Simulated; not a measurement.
Problem. Coulomb parameter of the 4f shell of neutral ytterbium in the model configuration [Xe] 4f13 5d1 6s2, as a second difference U = [E(n + 0.25) + E(n - 0.25) - 2 E(n)] / (0.25)^2 with all orbitals relaxed. "Bare": the charge of the atom changes with n. "Screened": the 5d shell takes up the change at fixed total charge, which measures U(4f,4f) + U(5d,5d) - 2 U(4f,5d). All-electron calculation, scalar-relativistic Kohn-Sham, SCAN, spin-unpolarised, spherical densities, finite nucleus; meta-GGA in the generalised Kohn-Sham scheme; Fermi nuclear charge, rms radius 5.3108 fm. Program: a radial shooting solver on a logarithmic mesh with Libxc functionals. Estimate both.

Solution. U(bare) = 14.154 eV, U(screened by 5d) = 5.699 eV, against the Slater integral F0(4f,4f) = 34.564 eV with frozen orbitals. The step up makes a negative ion, whose loosely bound charge lowers the bare value.

Timing: 5 timed runs behind this took 0.17 to 0.42 s of wall time each (median 0.2 s), on one thread (processor not recorded).
